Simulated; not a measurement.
Program: an electronic-structure code. Geometries: PBE0-D4/def2-TZVP. ΔE: electronic, gas phase. CCSD(T)/CBS adds triple-zeta CCSD(T) − MP2 to the extrapolated MP2 energy (def2 sets, frozen cores). For Ga outer-core shells are correlated without core-valence functions, which leaves a few kJ/mol of doubt a bond. Scalar relativity is left out up to krypton. Each species was taken in one conformer, which may not be the lowest.

Reaction (substitution at a C–Ga bond): `C=[CH][Ga]([Cl])[Cl]` + `N[SiH2]S` → `C=CS[SiH2]N` + `[Cl][GaH][Cl]`

`C=[CH][Ga]([Cl])[Cl]`:

Z-matrix (Å, degrees):
```
C
C 1 1.330
H 1 1.087 2 121.8
H 1 1.086 2 122.1 3 -180.0
Ga 2 1.928 1 120.4 3 180.0
H 2 1.086 1 119.9 3 0.0
Cl 5 2.137 2 120.4 1 0.2
Cl 5 2.132 2 124.2 1 -179.8
```

`N[SiH2]S`:

Cartesian coordinates in Å:
```
N -0.193 -1.258 0.652
Si 0.143 0.364 0.247
S -0.535 0.839 -1.737
H -1.000 -1.487 1.207
H 0.094 -2.026 0.069
H 1.599 0.657 0.257
H -0.551 1.183 1.272
H 0.444 1.729 -1.967
```

`C=CS[SiH2]N`:

Cartesian coordinates in Å:
```
C 0.667 2.095 1.373
C 0.834 1.102 0.510
S 0.069 1.051 -1.073
Si -0.160 -1.073 -1.282
N -1.329 -1.864 -0.316
H 1.215 2.106 2.308
H -0.004 2.922 1.172
H 1.516 0.284 0.732
H 1.146 -1.687 -0.937
H -0.528 -1.226 -2.709
H -1.120 -2.062 0.650
H -2.307 -1.648 -0.431
```

`[Cl][GaH][Cl]`:

Z-matrix (Å, degrees):
```
Ga
Cl 1 2.128
Cl 1 2.128 2 115.1
H 1 1.545 2 122.4 3 180.0
```

| species | CCSD(T)/CBS(def2) energy (Eh) |
| --- | --- |
| `C=[CH][Ga]([Cl])[Cl]` | -2921.50169 |
| `N[SiH2]S` | -744.61970 |
| `C=CS[SiH2]N` | -821.90443 |
| `[Cl][GaH][Cl]` | -2844.19972 |

(1) Work out ΔE.

Largest T1 diagnostic among the species: 0.012.

## Answers

(1) ΔE = (-821.90443) + (-2844.19972) − (-2921.50169) − (-744.61970) = 0.01724 Eh = +10.8 kcal/mol.

In def2-TZVPP, CCSD(T) changes the Hartree–Fock value by −0.7 kcal/mol (the triples alone add −0.6 kcal/mol) and MP2 changes it by −1.1 kcal/mol. From PBE to PBE0 (25 % exact exchange), in def2-TZVPP and without D4, ΔE moves by +1.2 kcal/mol.

Wall-clock times of runs on species here (4 to 12 atoms): PBE0-D4/def2-TZVPP single point (4 runs), 2.8 to 3.7 s each; PBE0-D4/def2-TZVP relaxation (4 runs), 16 to 58 s each; PBE0-D4/def2-TZVP vibrational analysis (3 runs), 53 s to 2.1 min each; CCSD(T)/def2-TZVPP single point (4 runs), 15 s to 3 min each. They ran on 2 to 4 threads of Arm Neoverse V1 or Arm Neoverse V2 (where recorded). Some hosts were shared with other jobs. The program was a development build.
